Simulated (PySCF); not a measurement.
Isomers of C8H14Si, one GFN2-xTB conformer each. Single-point energies are computed at PBE0/pcSseg-1 (PySCF, gas phase, no added dispersion term), electronic only.

```tsv
SMILES	GFN2-xTB relative energy (kcal/mol)
CCC1=C[SiH2]C=C[C@H]1C	0.0
CC1=C[C@@H]1[C@]1(C)CC[SiH2]1	38.6
C#C[C@@](C)([SiH2]C)C(=C)C	33.7
C=CCC1=C[C@@H](C)[SiH2]C1	4.8
C#CCCC[SiH]1CCC1	35.3
```

Conformers: `[CH3:1][CH2:2][C:3]1=[CH:4][SiH2:5][CH:6]=[CH:7][C@H:8]1[CH3:9]` with C1–C2–C3–C4 98°, C3–C4–Si5–C6 20°, C4–Si5–C6–C7 -20°, C6–C7–C8–C9 -87°, C2–C3–C8–C7 146°; `[CH3:1][C:2]1=[CH:3][C@@H:4]1[C@:5]1([CH3:6])[CH2:7][CH2:8][SiH2:9]1` with C3–C4–C5–C6 -153°, C2–C3–C4–C5 107°, C4–C5–C7–C8 -133°, C5–C7–C8–Si9 12°, C7–C8–Si9–C5 -9°; `[CH:1]#[C:2][C@@:3]([CH3:4])([SiH2:5][CH3:6])[C:7](=[CH2:8])[CH3:9]` with C2–C3–Si5–C6 63°, C2–C3–C7–C8 -22°; `[CH2:1]=[CH:2][CH2:3][C:4]1=[CH:5][C@@H:6]([CH3:7])[SiH2:8][CH2:9]1` with C1–C2–C3–C4 -118°, C2–C3–C4–C5 -110°; `[CH:1]#[C:2][CH2:3][CH2:4][CH2:5][SiH:6]1[CH2:7][CH2:8][CH2:9]1` with C2–C3–C4–C5 -64°, C3–C4–C5–Si6 177°, C4–C5–Si6–C7 168°, C5–Si6–C7–C8 -126°, Si6–C7–C8–C9 13°, C7–C8–C9–Si6 -13°, C5–Si6–C9–C8 126°.

What does PBE0/pcSseg-1 give for the same structures?

| SMILES | PBE0/pcSseg-1 E (Eh) | PBE0/pcSseg-1 (kcal/mol) | GFN2-xTB (kcal/mol) | point group |
| --- | --- | --- | --- | --- |
| CCC1=C[SiH2]C=C[C@H]1C | -602.18441 | 0.0 | 0.0 | C1 |
| C=CCC1=C[C@@H](C)[SiH2]C1 | -602.17710 | 4.6 | 4.8 | C1 |
| C#CCCC[SiH]1CCC1 | -602.13067 | 33.7 | 35.3 | C1 |
| C#C[C@@](C)([SiH2]C)C(=C)C | -602.12587 | 36.7 | 33.7 | C1 |
| CC1=C[C@@H]1[C@]1(C)CC[SiH2]1 | -602.10423 | 50.3 | 38.6 | C1 |

Both levels put the same isomer lowest; measured from each level's own lowest isomer, the values differ by up to 11.7 kcal/mol (CC1=C[C@@H]1[C@]1(C)CC[SiH2]1: 38.6 against 50.3). As drawn, the highest has a three-membered ring and a four-membered ring, which the lowest lacks.

Which frontier levels, dipoles and rotational constants go with these structures?

| SMILES | HOMO (eV, PBE0/pcSseg-1) | LUMO (eV) | dipole (D) | A, B, C (MHz) |
| --- | --- | --- | --- | --- |
| CCC1=C[SiH2]C=C[C@H]1C | -7.13 | -0.26 | 1.44 | 1961, 1060, 881.1 |
| C=CCC1=C[C@@H](C)[SiH2]C1 | -6.88 | 0.12 | 0.19 | 2545, 774.8, 679.3 |
| C#CCCC[SiH]1CCC1 | -7.58 | 0.71 | 0.65 | 3785, 532.4, 492.8 |
| C#C[C@@](C)([SiH2]C)C(=C)C | -6.84 | 0.30 | 0.63 | 1394, 1248, 1080 |
| CC1=C[C@@H]1[C@]1(C)CC[SiH2]1 | -6.72 | 0.21 | 0.84 | 2265, 976.3, 941.4 |

Timing: 5 timed runs behind this (PBE0/pcSseg-1 NMR shielding; inputs of 23 atoms) took 39 s to 2 min of wall time each (median 71 s), on one thread of Arm Neoverse N1 or Intel Xeon 6975P-C (where recorded). Some hosts were shared with other jobs, which can slow a run.
